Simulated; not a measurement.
Computed with an electronic-structure code on PBE0-D4/def2-TZVP structures; ΔE is electronic, products minus reactants. CCSD(T)/CBS adds triple-zeta CCSD(T) − MP2 to the extrapolated MP2 energy (def2 sets, frozen cores). This one scheme is used for every species. For Se outer-core shells are correlated without core-valence functions, which leaves a few kJ/mol of doubt a bond. Scalar relativity is left out up to krypton. Each species was taken in one conformer, which may not be the lowest.

Consider the formal exchange of groups at the Si–C bond: `N=C(O)[SiH2][SeH]` + `C[SiH3]` → `C[SiH2][SiH2][SeH]` + `N=CO`.

```csv
level,ΔE (kJ/mol)
MP2/def2-QZVPP,-24.7
SCS-MP2/def2-QZVPP,-22.3
```

(1) What does CCSD(T)/CBS give? (An estimate is asked.)

Largest T1 diagnostic among the species: 0.014.

Results:

(1) Computed: -29.0 kJ/mol. The listed levels differ from it by 4.3, 6.7 kJ/mol.

CCSD(T)/CBS has its own doubt, a few kJ/mol and more with outer-core shells, so smaller differences from it don't rank the levels.

Wall times of runs on species here (6 to 12 atoms): PBE0-D4/def2-TZVP relaxation (4 runs), 2.9 to 83 s each on 2 to 4 threads; CCSD(T)/def2-QZVPP single point, 9.2 min on 2 threads. They ran on various AMD EPYC and Arm Neoverse processors. The hosts were shared with other jobs. The program was a development build.
